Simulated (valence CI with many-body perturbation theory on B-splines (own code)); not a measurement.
Bh¹⁰²⁺ in brief

Calculated by valence CI with perturbative core correlation (CI+MBPT): three valence electrons over a frozen Dirac-Fock core [He], a basis of 11 s, 11 p, 9 d, 7 f, 5 g, 2 h, 1 i functions for each j, with the one-electron correlation potential Σ1 (screened to all orders), the two-electron term Σ2, the three-electron term Σ3, Breit, model QED; selected single and double excitations, second order for the rest (own B-spline code, finite nucleus).

The last digits are not significant, and no measured levels were compared; by estimate large intervals hold to a few tenths of a per cent, small ones and those within an open d or f shell to about a per cent.

Levels are named by their leading jj configuration (3d3/2^4 stands for four electrons in 3d with j = 3/2), which in mixed levels can hold well under half, so a name can repeat and another be missing.

Rates and lifetimes use the calculated energies. Strong lines usually hold to 10 to 20 %, long lifetimes can be off by a factor of two.

**Question.** What is the ground level?

**Answer.** (2s^2 2p1/2) J=1/2, composition 100 % 2s2 2p 2P°, g = 0.540.

**Question.** How well does LS coupling describe the low levels?

**Answer.** Among the lowest 20 levels the leading LS term, summed over configurations, holds 77 % on average. For single configurations the figures are 76 % in LS and 99 % in jj coupling. Terms mix most in the J = 1/2 level at 4126.7 × 10³ cm⁻¹, where the leading one holds 46 %.

**Question.** What are the static dipole polarisabilities of the lowest levels?

**Answer.** (2s^2 2p1/2) J=1/2 2.01e-05 bohr³, of which the core gives 3.01e-08.

**Question.** What is the ionisation energy?

**Answer.** 46871 eV; NIST lists 46900 ± 500 eV (theoretical).

**Question.** Where does the other parity begin?

**Answer.** At (2s 2p1/2^2) J=1/2, 4126.7 × 10³ cm⁻¹.

Timing: the run behind this took 2 min (wall time) on one thread of Arm Neoverse V1. The host was shared with other jobs.
